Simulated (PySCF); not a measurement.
**Nuclear quadrupole coupling in TiF4(dme)**

Species: TiF4(dme), C4H10F4O2Ti (singlet state).
Geometry (PBE0-D3(BJ)/def2-SVP, Å), atoms numbered from 1 in this order:
```
atom  x, y, z in Å
Ti1   -1.3117   -1.2394   -0.0205
F2    -0.9759   -0.9265    1.7073
F3    -0.9507   -0.8916   -1.7363
O4     0.9658   -0.9889    0.0079
C5     1.6796   -1.5420   -1.0809
C6     1.3135    0.3350    0.3712
C7     0.3938    1.3126   -0.3336
O8    -0.9517    1.0189   -0.0023
C9    -1.4918    1.7377    1.0904
H10    2.7537   -1.5832   -0.8373
H11    1.5166   -0.9719   -2.0085
H12    1.2964   -2.5597   -1.2210
H13    1.1868    0.3995    1.4616
H14    2.3699    0.5341    0.1263
H15    0.6363    2.3533   -0.0621
H16    0.4745    1.2056   -1.4249
H17   -1.4897    2.8157    0.8616
H18   -0.9392    1.5403    2.0219
H19   -2.5246    1.3904    1.2135
F20   -3.0297   -0.9558   -0.0011
F21   -1.1089   -2.9681   -0.0628
```

Field gradients from the PBE0/pcSseg-1 (pcSseg-2 on Ti) density (PySCF, non-relativistic), principal values in atomic units, ordered |Vxx| ≤ |Vyy| ≤ |Vzz|:

```csv
atom,Vxx,Vyy,Vzz
O4,0.0746,1.8526,-1.9273
O8,0.0784,1.8507,-1.9291
```

Task: Find the asymmetry η = (Vxx − Vyy)/Vzz and the couplings χ = eQV/h (234.96 MHz × Q in barn × V in au), with Q(17O) = −0.0256 b.

Result: 
```json
{"atom": "O4", "environment": "oxygen bonded to 2 C and Ti", "nucleus": "17O", "η": "0.92", "χzz (MHz)": "11.59", "χxx (MHz)": "-0.45", "χyy (MHz)": "-11.14"}
{"atom": "O8", "environment": "oxygen bonded to 2 C and Ti", "nucleus": "17O", "η": "0.92", "χzz (MHz)": "11.60", "χxx (MHz)": "-0.47", "χyy (MHz)": "-11.13"}
```

At O4 and O8 η is above 0.9: Vyy and Vzz are nearly equal in size and opposite in sign, so a small change could swap them and flip the sign of χzz. 

Task: What is Vzz at O8 in SI units (1 au = 9.71736 × 10²¹ V/m²)?

Result: -1.9291 au = -18.746 × 10²¹ V/m².

Task: And the gradient at the other heavy atoms, for which no coupling is worked out here?

Result: 
| atom | environment | Vzz (au) | η |
| --- | --- | --- | --- |
| Ti1 | titanium bonded to 4 F and 2 O | -0.750 | 0.65 |
| F2 | fluorine bonded to Ti | 0.546 | 0.03 |
| F3 | fluorine bonded to Ti | 0.545 | 0.03 |
| C5 | carbon bonded to O and 3 H | 0.471 | 0.10 |
| C6 | carbon bonded to C, O and 2 H | 0.426 | 0.21 |
| C7 | carbon bonded to C, O and 2 H | 0.427 | 0.21 |
| C9 | carbon bonded to O and 3 H | 0.472 | 0.10 |
| F20 | fluorine bonded to Ti | 0.442 | 0.50 |
| F21 | fluorine bonded to Ti | 0.441 | 0.50 |

Were the hydrogens deuterons (Q(2H) = 0.00286 b), χzz would run from 186 kHz (H15 and H14) to 191 kHz (H12 and H19).

Isolated species at its PBE0-D3(BJ)/def2-SVP geometry, gas phase. The small basis limits the accuracy of the gradients.

The PBE0/pcSseg-1 Ti:pcSseg-2 NMR shielding run behind this (21 atoms in its input) took 66 s of wall time on 2 threads of Intel Xeon Platinum 8559C, with a peak memory of 2.6 GiB. The host was shared with other jobs, which can slow a run.
